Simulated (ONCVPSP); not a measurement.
**Cutoff test, Bi, ONCV**

bismuth, optimised norm-conserving Vanderbilt (ONCV), made with ONCVPSP 4.0.1 (PBE, fully relativistic). Core [Kr] 4d10 4f14, reference 5s2 5p6 5d10 6s1 6p4. Waves: 5s+6s: rc 1.45 bohr, ncon 4, nbas 8, qcut 9.2 1/bohr, 2 projectors; 5p+6p: rc 1.20 bohr, ncon 4, nbas 8, qcut 13.3 1/bohr, 2 projectors; 5d: rc 1.30 bohr, ncon 3, nbas 7, qcut 6.9 1/bohr, 1 projector. Local part: polynomial inside 0.80 bohr (lpopt 5, dvloc0 0 Ha). Core correction: Teter function fitted to the true core (icmod 2), fcfact 0.3.

Open shells are filled in proportion to 2j + 1.

Q: For each optimised wave give the share of its norm inside rc, the residual kinetic energy above qcut (Ha) and the cutoffs (Ha) for errors of 10, 1, 0.1 and 0.01 mHa per electron.

A:

```json
{"wave": "5s", "norm inside rc": "0.978", "residual KE": "1.3e-06", "10 mHa": "23.8", "1 mHa": "30.2", "0.1 mHa": "35.1", "0.01 mHa": "38.9"}
{"wave": "6s", "norm inside rc": "0.140", "residual KE": "5.5e-06", "10 mHa": "23.1", "1 mHa": "30.8", "0.1 mHa": "36.6", "0.01 mHa": "41.3"}
{"wave": "5p j=3/2", "norm inside rc": "0.778", "residual KE": "6.2e-08", "10 mHa": "44.7", "1 mHa": "56.3", "0.1 mHa": "65.6", "0.01 mHa": "73.4"}
{"wave": "6p j=3/2", "norm inside rc": "0.035", "residual KE": "5.1e-09", "10 mHa": "31.6", "1 mHa": "46.5", "0.1 mHa": "58.1", "0.01 mHa": "67.2"}
{"wave": "5p j=1/2", "norm inside rc": "0.862", "residual KE": "1.0e-07", "10 mHa": "45.9", "1 mHa": "58.1", "0.1 mHa": "67.4", "0.01 mHa": "75.2"}
{"wave": "6p j=1/2", "norm inside rc": "0.041", "residual KE": "3.4e-08", "10 mHa": "34.6", "1 mHa": "50.9", "0.1 mHa": "62.9", "0.01 mHa": "72.7"}
{"wave": "5d j=5/2", "norm inside rc": "0.608", "residual KE": "1.5e-03", "10 mHa": "19.8", "1 mHa": "25.0", "0.1 mHa": "66.5", "0.01 mHa": "114.5"}
{"wave": "5d j=3/2", "norm inside rc": "0.644", "residual KE": "2.6e-03", "10 mHa": "20.8", "1 mHa": "28.0", "0.1 mHa": "99.0", "0.01 mHa": "150.8"}
```

The occupied waves need 58 Ha and 99 Ha for 1 and 0.1 mHa. Note: ghosts flagged at negative energy: s at -146.8 eV; GHOST(+) flagged for p3/2 at 279.4 eV, p1/2 at 435.7 eV. A true bound ghost makes a file unfit for plane-wave use.

Run time: the ONCVPSP run behind this took 4.7 s (wall time) on one thread (processor not recorded). Command: `oncvpspr.x < Bi.dat > Bi.out`.
